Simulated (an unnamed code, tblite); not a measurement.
Cost and result up the ladder for Co(trop)3 (C21H15CoO6) (43 atoms). Total charge 0; singlet. Geometry: r2SCAN-D4/def2-SVP.

Cartesian coordinates in Å:
```
Co 0.001 0.006 -0.002
O 0.303 1.743 0.645
C -0.095 1.894 1.858
C 0.069 3.152 2.480
C -0.273 3.573 3.762
C -0.879 2.866 4.807
C -1.291 1.530 4.792
C -1.214 0.583 3.774
C -0.696 0.691 2.463
O -0.732 -0.337 1.693
H 0.543 3.886 1.820
H -0.026 4.618 3.981
H -1.048 3.419 5.736
H -1.747 1.167 5.720
H -1.606 -0.417 3.987
O 0.806 0.392 -1.655
C 2.069 0.155 -1.656
C 2.810 0.397 -2.834
C 4.167 0.227 -3.095
C 5.190 -0.234 -2.260
C 5.070 -0.641 -0.926
C 3.946 -0.692 -0.106
C 2.602 -0.353 -0.378
O 1.726 -0.489 0.553
H 2.185 0.776 -3.650
H 4.475 0.497 -4.112
H 6.192 -0.282 -2.696
H 6.000 -0.969 -0.448
H 4.088 -1.048 0.920
O -1.710 0.450 -0.637
C -2.322 -0.556 -1.153
C -3.625 -0.373 -1.668
C -4.489 -1.282 -2.272
C -4.313 -2.643 -2.543
C -3.186 -3.421 -2.255
C -1.986 -3.062 -1.647
C -1.555 -1.815 -1.142
O -0.388 -1.728 -0.611
H -3.978 0.658 -1.557
H -5.453 -0.861 -2.581
H -5.147 -3.156 -3.033
H -3.251 -4.474 -2.552
H -1.232 -3.847 -1.522
```

The unnamed code on 4 threads of AMD EPYC 7R13 on a shared host and a share (37 GiB) of an NVIDIA H100 80GB HBM3; xTB runs through tblite. Times are rough, summed over both states, and most runs start from the orbitals of an earlier one. No level here is sound enough to serve as a yardstick. The other state is a triplet at its own geometry.

The xTB rows come from tblite. Single mean-field runs in def2-TZVP are fitted with def2-universal-jkfit.

Run but left out: HF/def2-SVP, MP2/def2-SVP (singlet: restricted singlet, unstable towards broken spin symmetry).

xTB has no spin-polarisation term.

| level | functions | wall time | triplet − singlet (eV) | remarks |
| --- | --- | --- | --- | --- |
| GFN2-xTB | 132 | – | 1.81 | – |
| GFN1-xTB | 147 | – | 1.77 | – |
| PBE-D4/def2-TZVP (with forces) | 972 | 22 s | 0.87 | restricted SCF unstable in HF (singlet) |
| r2SCAN-D4/def2-TZVP | 972 | 28 s | 0.87 | restricted SCF unstable in HF (singlet) |
| PBE0-D4/def2-TZVP (with forces) | 972 | 33 s | 0.67 | restricted SCF unstable in HF (singlet) |
| CAM-B3LYP-D4/def2-TZVP | 972 | 44 s | 0.80 | restricted SCF unstable in HF (singlet) |
| ωB97M-V/def2-TZVP | 972 | 75 s | 0.90 | restricted SCF unstable in HF (singlet) |
